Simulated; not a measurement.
Calculated with an electronic-structure code (gas phase, PBE0-D4/def2-TZVP geometries, no zero-point term in ΔE). CCSD(T)/CBS is the MP2 limit (def2-TZVPP, def2-QZVPP) plus CCSD(T) − MP2 in def2-TZVPP, frozen cores. DFT in def2-TZVPP. One conformer a species, not always the lowest.

Consider the redistribution: `Cl[SiH]1CO1` + `[CH3][Al]([Cl])[O][SiH3]` → `[SiH3]O[Si]1(Cl)CO1` + `[CH3][AlH][Cl]`.

Problem. Is it downhill or uphill in electronic energy at CCSD(T)/CBS, and by how much? (An estimate is asked.)

Solution. The program gave: Uphill: ΔE = +0.45 eV.

Problem. What do these levels give: PBE0-D4, ωB97X-V, ωB97M-V, PBE0, MP2/CBS(def2), CCSD/CBS(def2)? (An estimate is asked.)

Solution. The calculation gave: PBE0-D4 0.45, ωB97X-V 0.43, ωB97M-V 0.43, PBE0 0.47, MP2/CBS(def2) 0.47, CCSD/CBS(def2) 0.45 eV.

Largest T1 diagnostic among the species: 0.013.

The D4 term adds −0.05 eV with B3LYP and −0.02 eV with PBE0; it sums over pairs of atoms, weighted by their polarisabilities, and B3LYP, whose exchange is more repulsive, gets the larger term. From PBE to PBE0 (25 % exact exchange), in def2-TZVPP and without D4, ΔE moves by −0.03 eV.

B3LYP here is the variant with VWN-RPA as its local correlation; programs differ in this.

Wall times of runs on species here (7 to 11 atoms): PBE0-D4/def2-TZVPP single point (4 runs), 2.3 to 4.4 s each; PBE0-D4/def2-TZVP vibrational analysis (3 runs), 58 s to 3.7 min each. They ran on 2 to 4 threads of Arm Neoverse V1 or Arm Neoverse V2 (where recorded). Some hosts were shared with other jobs. The program was a development build.
